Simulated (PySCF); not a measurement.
Isomers C$_{7}$H$_{10}$OSi$_{2}$:

A. SMILES O=CC1=C([SiH3])C(=C)C(=C)[SiH2]1
B. SMILES C(C1=C([SiH3])[SiH2]C(=C)C1=C)=O
C. `C(#C)[Si@@H]1C=C(C(=C)C)[SiH2]O1`

Spectrum 1. 13C{1H} NMR (computed): δ 193.2 (CH), 184.0 (C), 163.9 (C), 153.5 (C), 149.5 (C), 133.7 (CH2), 109.7 (CH2).

Spectrum 2. 13C{1H} NMR (computed): δ 200.5 (C), 197.0 (CH), 158.1 (C), 150.1 (C), 148.3 (C), 133.5 (CH2), 131.3 (CH2).

Spectrum 3. 13C{1H} NMR (computed): δ 172.0 (C), 152.5 (C), 146.4 (CH), 127.4 (CH2), 102.5 (CH), 89.5 (C), 23.2 (CH3).

Gas phase, a single conformation, equivalent nuclei averaged, relativity neglected. Geometry from GFN2-xTB; σ from GIAO-PBE0/pcSseg-1; PySCF 2.14.0 with density-fitted response routines.

δ = σ(ref) − σ, references computed at the same level: 13C (186.93 ppm) vs TMS. Shifts are as computed. Against solution values, carbons near 30 ppm lie about +3 ppm off and those near 130 ppm about +5 ppm. Of 1309 compounds with measured shifts, 239 miss one by over three times the rms of a fit or turn the order of signals round; such compounds aren't used in these exercises.

**Question.** Match each spectrum to its structure.

**Answer.** 1–B, 2–A, 3–C.

- Spectrum 1 (B): 7 13C signals; δC 193.2 is an aldehyde carbonyl carbon; δC 184.0 is a β carbon of a C=C–C=O unit.
- Spectrum 2 (A): 7 13C signals; δC 200.5 is a β carbon of a C=C–C=O unit; δC 197.0 is an aldehyde carbonyl carbon.
- Spectrum 3 (C): 7 13C signals; δC 152.5 is a fully substituted alkene carbon; δC 146.4 is an alkene CH.

Timing: 3 timed runs behind this (PBE0/pcSseg-1 NMR shielding; inputs of 20 atoms) took 92 s to 2.3 min of wall time each, on one thread of Arm Neoverse N1. The hosts were shared, so the times are rough.
